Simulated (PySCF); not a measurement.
How methods differ on the ionisation energy of Rf⁶⁰⁺

Rf⁶⁰⁺ [Kr] 4d8 (3F) → Rf⁶¹⁺ [Kr] 4d7 (4F), as a difference of total energies. All numbers are calculated (PySCF 2.14, scalar relativity by spin-free X2C-1e, in an uncontracted even-tempered set (18 s from 9.5 bohr⁻², ratio 2.5; 14 p from 12 bohr⁻², ratio 2.5; 8 d from 12 bohr⁻², ratio 2.5; 4 f from 56 bohr⁻², ratio 2.7; 3 g from 85 bohr⁻², ratio 2.7)). Correlated levels: outer shells: [Ar] 3d10 frozen; virtual orbitals above 40 to 60 times the deepest correlated orbital energy dropped. The calculations carry no spin-orbit coupling.

```tsv
method	ionisation energy (eV)
UHF	4066.8
LDA	4068.8
PBE	4068.9
PBE0	4069.0
r2SCAN	4069.5
MP2 (outer shells)	4067.2
SCS-MP2 (outer shells)	4067.2
```

Spin-orbit coupling is strong in these open shells (close to jj coupling). The scalar numbers leave it out and a first-order estimate fails, so it can dominate the gap to the real levels.

Breit and QED terms and the two-electron picture change are absent.

For comparison: 4025 ± 10 eV (theoretical estimate listed by NIST; NIST Atomic Spectra Database, ionization energies).
